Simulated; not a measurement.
Reactions of `F[SiH2]C(F)S`.

Isolated molecules relaxed with PBE0-D4/def2-TZVP; ΔE leaves out vibrations. CBS: MP2 limit from def2 TZ/QZ plus the TZ coupled-cluster correction, frozen cores. This one scheme is used for every species, atoms too. Functionals use def2-TZVPP. Open shells (•) are unrestricted, without spin–orbit coupling. Spin–orbit coupling would lower the free atoms: a little for C, F, S, Si. One conformer a species, not always the lowest.

```json
{"reaction": "`F[SiH2]C(F)S` + HCl → `F[SiH2]C(F)Cl` + H₂S", "CCSD/CBS(def2) (kJ/mol)": "20", "PBE0-D4 (kJ/mol)": "21", "CCSD(T)/CBS(def2) (kJ/mol)": "21"}
{"reaction": "`F[SiH2]C(F)S` + `CN[SiH3]` → `CN([SiH3])[SiH2]F` + `FCS`", "CCSD/CBS(def2) (kJ/mol)": "-97", "PBE0-D4 (kJ/mol)": "-90", "CCSD(T)/CBS(def2) (kJ/mol)": "-96"}
{"reaction": "`F[SiH2]C(F)S` + `O[SiH2]S` → `O[SiH2]S[SiH2]F` + `FCS`", "CCSD/CBS(def2) (kJ/mol)": "-84", "PBE0-D4 (kJ/mol)": "-86", "CCSD(T)/CBS(def2) (kJ/mol)": "-84"}
{"reaction": "`F[SiH2]C(F)S` + `O[SiH2]O` → `O[SiH2]O[SiH2]F` + `FCS`", "CCSD/CBS(def2) (kJ/mol)": "-147", "PBE0-D4 (kJ/mol)": "-134", "CCSD(T)/CBS(def2) (kJ/mol)": "-142"}
{"reaction": "`F[SiH2]C(F)S` + H₂ → `FCS` + `F[SiH3]`", "CCSD/CBS(def2) (kJ/mol)": "-38", "PBE0-D4 (kJ/mol)": "-31", "CCSD(T)/CBS(def2) (kJ/mol)": "-32"}
{"reaction": "`F[SiH2]C(F)S` + `CBO` → `CBO[SiH2]F` + `FCS`", "CCSD/CBS(def2) (kJ/mol)": "-123", "PBE0-D4 (kJ/mol)": "-110", "CCSD(T)/CBS(def2) (kJ/mol)": "-119"}
{"reaction": "`F[SiH2]C(F)S` → C• + 2 F• + 4 H• + S• + Si•", "CCSD/CBS(def2) (kJ/mol)": "3076", "PBE0-D4 (kJ/mol)": "3103", "CCSD(T)/CBS(def2) (kJ/mol)": "3127"}
{"reaction": "`F[SiH2]C(F)S` + H₂ → `FC([SiH3])S` + H–F", "CCSD/CBS(def2) (kJ/mol)": "109", "PBE0-D4 (kJ/mol)": "103", "CCSD(T)/CBS(def2) (kJ/mol)": "109"}
{"reaction": "`F[SiH2]C(F)S` + NH₃ → `NC(F)S` + `F[SiH3]`", "CCSD/CBS(def2) (kJ/mol)": "33", "PBE0-D4 (kJ/mol)": "30", "CCSD(T)/CBS(def2) (kJ/mol)": "35"}
{"reaction": "`F[SiH2]C(F)S` + H₂ → `F[SiH2]CS` + H–F", "CCSD/CBS(def2) (kJ/mol)": "-127", "PBE0-D4 (kJ/mol)": "-116", "CCSD(T)/CBS(def2) (kJ/mol)": "-123"}
```

Largest T1 diagnostic: 0.012, for `F[SiH2]C(F)S`.

Wall-clock times of runs on species here (2 to 13 atoms): PBE0-D4/def2-TZVPP single point (20 runs), 0.05 to 5.5 s each; PBE0-D4/def2-TZVP relaxation (20 runs), 0.15 to 52 s each; PBE0-D4/def2-TZVP vibrational analysis (17 runs), 0.15 s to 2.8 min each; CCSD(T)/def2-TZVPP single point (20 runs), 0.1 s to 2.6 min each. They ran on 2 to 4 threads of various AMD EPYC, Arm Neoverse and Intel Xeon processors (where recorded). Some hosts were shared, and the program was a development build.
